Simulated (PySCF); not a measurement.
# How exact exchange moves a shielding

Molecule: SMILES C#C[C](=O)[GeH3], C$_{3}$H$_{4}$GeO.

Bonds (- single, = double, # triple, : aromatic): C1#C2 1.214 Å, C2-C3 1.452 Å, C3=O4 1.208 Å, C3-Ge5 2.009 Å. C1 carries H6; Ge5 carries H7, H8, H9.

GIAO shieldings (ppm, equivalent atoms averaged) in PySCF 2.14 on the PBE0-D3(BJ)/def2-SVP geometry, basis pcSseg-2, gas phase, non-relativistic:

| functional | exact exchange (%) | σ(C2) | σ(Ge5) |
| --- | --- | --- | --- |
| BLYP | 0 | 87.9 | 1495.9 |
| BP86 | 0 | 91.1 | 1511.2 |
| PBE | 0 | 90.8 | 1522.1 |
| B3LYP | 20 | 93.7 | 1535.3 |
| PBE0 | 25 | 98.2 | 1570.5 |
| mPW1PW91 | 25 | 97.8 | 1563.5 |
| HF | 100 | 118.9 | 1695.7 |

(1) Fit each shielding as a line in the percentage of exact exchange.

(2) What does the line predict for BHandHLYP (50 %), and what does the run give?

## Answers

(1) σ(C2) = 89.8 + 0.29 x (rms 1.3 ppm); σ(Ge5) = 1510.9 + 1.87 x (rms 10.2 ppm). The functionals also differ in their semilocal parts, which the line can't hold; Hartree–Fock has no correlation at all.

(2) σ(C2): 104.3 predicted, 102.5 computed; σ(Ge5): 1604.4 predicted, 1595.3 computed ppm.

Time and hardware: 8 timed runs behind this (inputs of 9 atoms) took 16 to 33 s of wall time each (median 23 s), on one thread of Arm Neoverse V2. Of these: HF/pcSseg-2 NMR shielding, 16 s; B3LYP/pcSseg-2 NMR shielding, 23 s; BLYP/pcSseg-2 NMR shielding, 32 s; BP86/pcSseg-2 NMR shielding, 33 s. This isn't a like-for-like benchmark. The hosts were shared, so the times are rough.
